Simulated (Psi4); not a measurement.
toluene (C7H8), singlet, geometry from GFN2-xTB. Base run: PBE/STO-3G (Psi4).

Here is a job for Psi4.
```
memory 2 GB

molecule mol {
0 1
C    -2.400861   -0.093333    0.002877
C    -0.903103   -0.032131    0.012584
C    -0.149055   -1.188040    0.173211
C     1.233345   -1.138534    0.161799
C     1.883899    0.071158   -0.011041
C     1.142750    1.228930   -0.172474
C    -0.239818    1.175935   -0.160642
H    -2.831019    0.854668    0.317638
H    -2.761195   -0.881127    0.660799
H    -2.757855   -0.308135   -1.005167
H    -0.651361   -2.135614    0.309675
H     1.804901   -2.046489    0.290024
H     2.963253    0.111465   -0.018222
H     1.643108    2.177214   -0.306473
H    -0.812778    2.084109   -0.286158
}

set {
  basis sto-3g
  reference rks
}

energy('pbe')
print_variables()
```

Variants of this job, named by their change:

| change | ΔE vs base (eV) | <S^2> | SCF cycles | dipole (D) | outcome |
|---|---|---|---|---|---|
| base | 0.00 | 0.000 | 8 | 0.38 | converged |
| charge = 0; multiplicity = 3 | 5.12 | 2.027 | 21 | 0.48 | converged |
| reference = unrestricted | 0.00 | 0.000 | 8 | 0.38 | converged |
| charge = -1; multiplicity = 2 | 5.25 | 0.754 | 20 | - | converged |
| charge = 2; multiplicity = 1 | - | - | - | - | not converged |
| charge = 1; multiplicity = 2 | 7.58 | 0.755 | 12 | - | converged |
| charge = 1; multiplicity = 4 | - | - | - | - | not converged |
| charge = 0; multiplicity = 5 | 9.94 | 6.005 | 9 | 0.49 | converged |

Open shells are given as the SCF converged; they aren't shown to be the lowest states, and a large step between rows can be another state.

All states are at the same geometry, so the differences are vertical. Another spin state of an ion may lie lower. Anions depend strongly on diffuse functions, and one that lies above the neutral species isn't bound at this level. A row whose <S^2> is well above S(S+1) is a mixture of spin states.
